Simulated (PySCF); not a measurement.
Ga2(mu-F)2(H)4 (F2Ga2H4), SMILES [F][GaH2].[F][GaH2] (of the two monomers; the molecule is their bridged dimer), neutral, multiplicity 1.

The structure is a stationary point at B3LYP-D3(BJ)/def2-SVP. The isomer is the one that the SMILES or the coordinates give; other isomers of the formula were not compared.

Method: PySCF with TDA-PBE/def2-SVPD.

Vertical excitations. Isolated molecule, no solvent. State labels are in the subgroup D2h.

**Question.** Give excitation energies, oscillator strengths and character. (Estimate from the structure and the level; the computed values follow.)

**Answer.** 
```tsv
state	symmetry	energy (eV)	λ (nm)	f	main pairs
S1	B1g	5.85	212	0.000	HOMO→LUMO 100 %
S2	Au	6.19	200	0.000	HOMO−1→LUMO 98 %
S3	B3u	6.86	181	0.000	HOMO→LUMO+1 93 %
S4	Au	6.92	179	0.000	HOMO→LUMO+2 98 %
S5	B2g	7.16	173	0.000	HOMO−1→LUMO+1 91 %
S6	B3u	7.25	171	0.149	HOMO→LUMO+3 79 %
S7	B1g	7.26	171	0.000	HOMO−1→LUMO+2 99 %
S8	B3g	7.42	167	0.000	HOMO−2→LUMO 98 %
S9	B2g	7.43	167	0.000	HOMO−1→LUMO+3 60 %, HOMO→LUMO+4 32 %
S10	B2g	7.59	163	0.000	HOMO→LUMO+4 53 %, HOMO→LUMO+5 32 %, HOMO−1→LUMO+3 10 %
T1	B1g	5.61	221	0	HOMO→LUMO 99 %
T2	Au	5.90	210	0	HOMO−1→LUMO 96 %
T3	B3u	6.44	193	0	HOMO→LUMO+1 74 %, HOMO→LUMO+3 19 %
T4	B2g	6.67	186	0	HOMO−1→LUMO+1 49 %, HOMO−1→LUMO+3 26 %, HOMO→LUMO+4 13 %, HOMO→LUMO+5 9 %
```
Triplets are in the Tamm–Dancoff approximation.
